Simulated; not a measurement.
All-electron atom: the protactinium ion Pa4+ in [Rn] 6f1 (not the ground configuration).

Calculated with a radial shooting solver on a logarithmic mesh with Libxc functionals: scalar-relativistic Kohn-Sham, MS2 meta-GGA, spin-polarised, spherical densities, finite nucleus; open shells are filled with parallel spins first (spin-orbit coupling, left out, can overturn this in heavy ions); meta-GGA in the generalised Kohn-Sham scheme; Fermi nuclear charge, rms radius 5.6995 fm.

Energy parts (eV):
| part | energy |
|---|---|
| total | -739787.69 |
| kinetic | 865190.65 |
| electron-nucleus | -1864338.15 |
| Hartree | 271851.93 |
| exchange-correlation | -12492.11 |

Orbitals (lengths in bohr, moments of r in powers of bohr; r(max) is where P^2 peaks):
\begin{tabular}{lrrrrrr}
orbital & occ. & eigenvalue (eV) & <r> & r(max) & <r^4> & <1/r> \\ \hline
1s up & 1 & -113004.2 & 0.01387 & 0.008285 & 2.076e-07 & 120.2 \\
1s down & 1 & -113004.2 & 0.01387 & 0.008285 & 2.076e-07 & 120.2 \\
2s up & 1 & -21093.83 & 0.05824 & 0.04910 & 0.00002856 & 28.35 \\
2s down & 1 & -21093.83 & 0.05824 & 0.04910 & 0.00002856 & 28.35 \\
2p up & 3 & -17600.26 & 0.05412 & 0.04185 & 0.00002574 & 23.82 \\
2p down & 3 & -17600.26 & 0.05412 & 0.04185 & 0.00002574 & 23.82 \\
3s up & 1 & -5347.448 & 0.1502 & 0.1388 & 0.001007 & 10.46 \\
3s down & 1 & -5347.440 & 0.1502 & 0.1388 & 0.001007 & 10.46 \\
3p up & 3 & -4372.581 & 0.1542 & 0.1413 & 0.001193 & 9.183 \\
3p down & 3 & -4372.571 & 0.1542 & 0.1413 & 0.001193 & 9.183 \\
3d up & 5 & -3510.724 & 0.1403 & 0.1156 & 0.0009222 & 8.527 \\
3d down & 5 & -3510.716 & 0.1403 & 0.1156 & 0.0009222 & 8.527 \\
4s up & 1 & -1392.269 & 0.3257 & 0.3096 & 0.02046 & 4.557 \\
4s down & 1 & -1392.264 & 0.3257 & 0.3096 & 0.02046 & 4.557 \\
4p up & 3 & -1072.968 & 0.3502 & 0.3301 & 0.02826 & 4.025 \\
4p down & 3 & -1072.963 & 0.3502 & 0.3301 & 0.02826 & 4.025 \\
4d up & 5 & -745.5984 & 0.3640 & 0.3335 & 0.03581 & 3.635 \\
4d down & 5 & -745.5914 & 0.3640 & 0.3335 & 0.03581 & 3.635 \\
4f up & 7 & -397.8398 & 0.3621 & 0.2909 & 0.04246 & 3.287 \\
4f down & 7 & -397.8271 & 0.3621 & 0.2909 & 0.04245 & 3.287 \\
5s up & 1 & -343.0546 & 0.6821 & 0.6464 & 0.3772 & 2.038 \\
5s down & 1 & -343.0266 & 0.6821 & 0.6464 & 0.3772 & 2.038 \\
5p up & 3 & -245.4214 & 0.7655 & 0.7171 & 0.6145 & 1.767 \\
5p down & 3 & -245.3788 & 0.7655 & 0.7170 & 0.6144 & 1.767 \\
5d up & 5 & -140.2602 & 0.8976 & 0.8109 & 1.254 & 1.470 \\
5d down & 5 & -140.1896 & 0.8975 & 0.8108 & 1.255 & 1.470 \\
6s up & 1 & -88.5320 & 1.462 & 1.364 & 7.874 & 0.8989 \\
6s down & 1 & -88.6272 & 1.465 & 1.365 & 7.916 & 0.8971 \\
6p up & 3 & -62.9710 & 1.721 & 1.590 & 15.36 & 0.7503 \\
6p down & 3 & -63.0014 & 1.716 & 1.589 & 15.10 & 0.7523 \\
6f up & 1 & -17.7889 & 3.943 & 3.676 & 429.4 & 0.3232 \\
\end{tabular}

The highest occupied level is 6f up at -17.789 eV. The spin density at the nucleus is 5.654 e/bohr^3 (1s 0.036, 2s -0.027, 3s -0.361, 4s 0.245, 5s -0.729, 6s 6.490). The density falls to 0.001 e/bohr^3 at r = 4.56 bohr. Summed over all electrons, <r^2> = 61.19 bohr^2, which gives a Langevin (diamagnetic) susceptibility term of -48.5 x 10^-6 cm^3/mol. Spin moment in Bohr magnetons: 1. The electron density at the nucleus is 6.294e+06 e/bohr^3 (large components only).

The calculation behind this took 0.25 s on one thread (processor not recorded).
